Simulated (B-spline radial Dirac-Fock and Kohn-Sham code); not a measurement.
Binding energies of Ra⁴¹⁺

System: radium as Ra⁴¹⁺, configuration [Kr] 4d10 4f1; nuclear rms radius 5.7211 fm (A = 226).

Input file task.json (cfg lists n, l and occupation; rrms is the nuclear radius in fm):

```json
{"items": [{
  "Z": 88,
  "q": 41,
  "cfg": [[1, 0, 2], [2, 0, 2], [2, 1, 6], [3, 0, 2], [3, 1, 6], [3, 2, 10], [4, 0, 2], [4, 1, 6], [4, 2, 10], [4, 3, 1]],
  "A": 226,
  "rrms": 5.7211,
  "do": ["binding"]
}]}
```

Command: `python xray_run.py task.json out`

The computed values come from an atomic code on a B-spline grid: relaxed Dirac-Fock hole states (ΔSCF) with Breit and QED corrections and a finite nucleus. Correlation energy is missing from these numbers. Energies are counted from the vacuum level.

All terms are in eV, carry their sign (relaxation lowers the binding energy) and add up to the binding energy; ⟨r⟩ is the mean radius of the orbital in the initial state.

| subshell | −ε (Koopmans) | relaxation | Breit | self-energy | vacuum polarisation | binding energy | ⟨r⟩ (bohr) |
| --- | --- | --- | --- | --- | --- | --- | --- |
| K (1s) | 106393.5 | -73.31 | -412.16 | -285.75 | 66.98 | 105689.2 | 0.015 |
| L1 (2s) | 21140.6 | -33.40 | -50.91 | -45.33 | 10.16 | 21021.2 | 0.060 |
| L2 (2p1/2) | 20389.9 | -38.81 | -83.59 | -3.04 | 0.99 | 20265.5 | 0.049 |
| L3 (2p3/2) | 17311.9 | -33.65 | -46.73 | -4.05 | -0.31 | 17227.2 | 0.059 |
| M1 (3s) | 6616.6 | -10.86 | -10.52 | -10.77 | 2.39 | 6586.9 | 0.156 |
| M2 (3p1/2) | 6280.2 | -12.00 | -17.29 | -0.99 | 0.26 | 6250.2 | 0.147 |
| M3 (3p3/2) | 5561.7 | -10.13 | -9.27 | -1.09 | -0.09 | 5541.1 | 0.164 |
| M4 (3d3/2) | 5029.5 | -12.66 | -7.76 | 0.69 | -0.11 | 5009.7 | 0.142 |
| M5 (3d5/2) | 4881.9 | -11.96 | -5.26 | 0.31 | -0.10 | 4864.9 | 0.147 |
| N1 (4s) | 2799.6 | -1.97 | -3.09 | -3.24 | 0.72 | 2792.0 | 0.325 |
| N2 (4p1/2) | 2647.4 | -2.11 | -4.96 | -0.29 | 0.08 | 2640.1 | 0.322 |
| N3 (4p3/2) | 2431.4 | -1.71 | -2.57 | -0.33 | -0.03 | 2426.8 | 0.348 |
| N4 (4d3/2) | 2187.0 | -1.93 | -2.03 | 0.19 | -0.03 | 2183.2 | 0.339 |
| N5 (4d5/2) | 2143.8 | -1.77 | -1.30 | 0.08 | -0.03 | 2140.8 | 0.347 |
| N6,7 (4f) | 1864.6 | -2.15 | -0.23 | 0.15 | -0.02 | 1862.4 | 0.321 |

For the deepest level, K (1s), the Breit terms make up -0.390 % of the binding energy, QED -0.207 % and orbital relaxation -0.069 %.

Going to the tabulated ground configuration of the next ion removes an electron from N6,7 (4f), computed at 1862.4 eV. NIST lists 1880 ± 100 eV as the ionisation energy of this species (theoretical), +17.60 eV from the computed value, within the stated uncertainty.
